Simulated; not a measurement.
Reactions of GeH4OSi (`[SiH3][O][GeH]`).

Gas-phase electronic energies from the program, PBE0-D4/def2-TZVP geometries. CCSD(T)/CBS adds triple-zeta CCSD(T) − MP2 to the extrapolated MP2 energy (def2 sets, frozen cores). This one scheme is used for every species. Functionals use def2-TZVPP. def2 core potentials past Kr. For Ge, Sn outer-core shells are correlated without core-valence functions, which leaves a few kJ/mol of doubt a bond. Scalar relativity is left out up to krypton. One conformer a species, not always the lowest.

```
                                                                 reaction  CCSD(T)/CBS(def2) (kJ/mol)
`[SiH3][O][GeH]` + `[SiH3]N[SiH3]` → `[SiH3][N]([SiH3])[GeH]` + `O[SiH3]`                           ?
  `[SiH3][O][GeH]` + `C[CH2][Zn][F]` → `[F][Ge][O][SiH3]` + `C[CH2][ZnH]`                         -55
               `[SiH3][O][GeH]` + `SC1CO1` → `[SiH3]SC1CO1` + `[OH][GeH]`                          33
               `[SiH3][O][GeH]` + `OB(S)S` → `[SiH3]OB(S)S` + `[OH][GeH]`                           2
                         `[SiH3][O][GeH]` + H₂O → `[OH][GeH]` + `O[SiH3]`                           ?
    `[SiH3][O][GeH]` + `[OH][Sn][OH]` → `[OH][Sn][O][SiH3]` + `[OH][GeH]`                         -14
```

Question: Fill in the missing values. (Best estimate.)

Answer: the program gave: `[SiH3][O][GeH]` + `[SiH3]N[SiH3]` → `[SiH3][N]([SiH3])[GeH]` + `O[SiH3]`: +3.6 kJ/mol; `[SiH3][O][GeH]` + H₂O → `[OH][GeH]` + `O[SiH3]`: +10.3 kJ/mol.

Largest T1 diagnostic: 0.018, for `[OH][Sn][OH]`.

Wall times of runs on species here (3 to 11 atoms): PBE0-D4/def2-TZVPP single point (15 runs), 0.2 to 7.5 s each; PBE0-D4/def2-TZVP vibrational analysis (12 runs), 0.8 s to 2.8 min each. They ran on 2 to 4 threads of various AMD EPYC and Arm Neoverse processors (where recorded). Some hosts were shared, and the program was a development build.
